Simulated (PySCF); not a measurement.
Spectrum to structure. Level of theory: TDDFT CAM-B3LYP/def2-SVPD, vertical, gas phase, core orbitals frozen in the response in PySCF 2.14.0, density-fitted response routines. Geometries: PBE0-D3(BJ)/def2-SVP, one conformer each.

```
state  ν̃ (cm⁻¹)       f  main configurations (H = HOMO, L = LUMO)
   S1      32860  0.0006                 H-2→L (89%), H-2→L+2 (9%)
   S2      36770  0.0013                  H-4→L (69%), H-3→L (18%)
   S3      37560   0.030                                 H→L (82%)
   S4      41150   0.194                               H-1→L (85%)
   S5      49940   0.036   H-1→L+1 (32%), H→L+1 (22%), H→L+2 (14%)
   S6      52510   0.248     H-3→L (45%), H→L+1 (30%), H-4→L (12%)
```

Orbital energies (eV): HOMO-3 -10.64, HOMO-2 -10.25, HOMO-1 -9.37, HOMO -8.99, LUMO -1.49, LUMO+1 0.23, LUMO+2 0.92.

Question: Which candidate is it? All have the formula C7H7NO2.
A. `COC(=O)c1ccccn1`
B. `CC(=O)OC1=CC=NC=C1`
C. `CC1=CC([N+](=O)[O-])=CC=C1`

Answer: C. Its S1, at 4.07 eV, is the lowest among the candidates; the nearest of the others has S1 at 4.50 eV. S1 is HOMO-2→LUMO (89%), HOMO-2→LUMO+2 (9%). Löwdin shares by element: HOMO carbon 67% or more (atoms not listed hold the other 33%); LUMO oxygen 38%, nitrogen 24%, carbon 9% or more (atoms not listed hold the other 30%). At the same level the other candidates give, for their lowest levels:
- `CC(=O)Oc1ccncc1`: 5.17 eV (f 0.003); 5.41 eV (f 0.000); 5.56 eV (f 0.016); 5.70 eV (f 0.002); 6.12 eV (f 0.105); T1 4.22 eV; HOMO -8.96, LUMO -0.02 eV
- `COC(=O)c1ccccn1`: 4.50 eV (f 0.002); 5.20 eV (f 0.002); 5.35 eV (f 0.110); 5.40 eV (f 0.002); 5.95 eV (f 0.130); T1 3.93 eV; HOMO -9.02, LUMO -0.65 eV

Shape of the structure used: `[CH3:1][c:2]1[cH:3][cH:4][cH:5][c:6]([N+:7](=[O:8])[O-:9])[cH:10]1`: C5–C6–N7–O8 -176°.
Triplets come from the Tamm–Dancoff approximation.

Cost: 3 timed runs behind this (TDDFT CAM-B3LYP/def2-SVPD; inputs of 17 atoms) took 73 s to 9.9 min of wall time each, on one thread of Intel Xeon Platinum 8488C (where recorded). Some hosts were shared, so the times are rough.
